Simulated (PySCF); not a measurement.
cyclopenta-2,4-dien-1-one (C₅H₄O), SMILES O=C1C=CC=C1. Heavy atoms are numbered as in [O:1]=[C:2]1[CH:3]=[CH:4][CH:5]=[CH:6]1. Hydrogens are named by the atom that carries them.

Geometry: PBE0-D3(BJ)/def2-SVP.

These are PBE/def2-TZVP (PySCF) values and carry that method's errors.

Atomic charges (e), one atom of each kind:

```
atom       IAO  Mulliken  meta-Löwdin
-------  -----  --------  -----------
O1           …     -0.20        -0.34
C2           …      0.22         0.35
C3 (CH)  -0.22     -0.19        -0.18
C4 (CH)  -0.13     -0.07        -0.09
H on C3      …      0.13         0.14
H on C4   0.16      0.13         0.13
```

Some entries are withheld; supply them. (Estimate from the structure and the level; the computed values follow.)


- O1, IAO: -0.34
- C2, IAO: 0.36
- H on C3, IAO: 0.17

Give the Mayer and Wiberg (Löwdin basis) orders of the bonds. (An estimate is asked for; the answer gives what the named calculation found.)


| bond | Mayer | Wiberg |
|---|---|---|
| O1–C2 | 2.11 | 2.66 |
| C2–C3 | 1.00 | 1.13 |
| C3–C4 | 1.79 | 1.95 |
| C4–C5 | 0.98 | 1.18 |
| C2–C6 | 1.00 | 1.13 |
| C5–C6 | 1.79 | 1.95 |
